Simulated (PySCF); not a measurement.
**Bonding in WCpMe(CO)3**

Species: WCpMe(CO)3, C9H8O3W (singlet state).
Geometry (PBE0-D3(BJ)/def2-SVP, Å), atoms numbered from 1 in this order:
```
atom  x, y, z in Å
W1    -0.337    0.013   -0.370
C2    -1.181    0.627    1.719
C3     0.152    1.126    1.675
C4     1.027    0.011    1.600
C5     0.250   -1.179    1.590
C6    -1.122   -0.800    1.670
H7    -2.084    1.230    1.808
H8     0.449    2.173    1.711
H9     2.114    0.059    1.539
H10    0.637   -2.196    1.556
H11   -1.970   -1.481    1.718
C12    1.758    0.056   -1.327
H13    1.764    0.029   -2.424
H14    2.315   -0.819   -0.963
H15    2.278    0.971   -1.006
C16   -0.261    1.608   -1.562
O17   -0.176    2.554   -2.210
C18   -2.173    0.011   -1.147
O19   -3.241    0.005   -1.577
C20   -0.239   -1.530   -1.624
O21   -0.145   -2.453   -2.303
```

Bond orders from the PBE0/pcSseg-1 (def2-TZVP on W) density (PySCF). Isolated species at its PBE0-D3(BJ)/def2-SVP geometry, gas phase. Atoms past krypton carry effective core potentials; spin–orbit coupling is left out.

(1) Give the Mayer order of every bond between heavy atoms, beside its length.

Answers

(1) 
| bond | length (Å) | Mayer order |
| --- | --- | --- |
| W1–C2 | 2.335 | 0.359 |
| W1–C3 | 2.379 | 0.310 |
| W1–C4 | 2.396 | 0.272 |
| W1–C5 | 2.368 | 0.321 |
| W1–C6 | 2.332 | 0.356 |
| W1–C12 | 2.303 | 0.799 |
| W1–C16 | 1.993 | 1.060 |
| W1–C18 | 1.994 | 1.112 |
| W1–C20 | 1.990 | 1.067 |
| C2–C3 | 1.424 | 1.217 |
| C2–C6 | 1.430 | 1.176 |
| C3–C4 | 1.420 | 1.231 |
| C4–C5 | 1.421 | 1.224 |
| C5–C6 | 1.425 | 1.213 |
| C16–O17 | 1.150 | 2.109 |
| C18–O19 | 1.151 | 2.093 |
| C20–O21 | 1.150 | 2.107 |

By pair of heavy elements: C–W: lowest W1–C4 (0.272, 2.396 Å), highest W1–C18 (1.112, 1.994 Å); in 1 of the 36 pairs the longer bond (by over 0.003 Å) has the higher order (by 0.02 or more). C–C: lowest C2–C6 (1.176, 1.430 Å), highest C3–C4 (1.231, 1.420 Å). C–O: all 3 within 0.02 of one another (2.093 to 2.109).

Problem. And the bonds to hydrogen?

Solution. C–H: 0.95 to 0.98 (8 bonds).

Problem. Sum the orders of all bonds at each heavy atom with more than one neighbour.

Solution. W1 5.656, C2 3.726, C3 3.735, C4 3.700, C5 3.734, C6 3.720, C12 3.651, C16 3.169, C18 3.205, C20 3.174. Orders between atoms that aren't bonded are not in these sums.

For a closed shell the Mayer order of atoms A and B is Σ (PS)μν (PS)νμ over the basis functions μ on A and ν on B, with P the density and S the overlap matrix.

The run behind these numbers computed NMR shieldings as well. The run took 72 s wall, 2.7 min CPU (grids of density and orbitals included) on Intel Xeon Platinum 8488C, 2 threads, no GPU, on a shared host, and the process peaked at 2.3 GiB of memory.
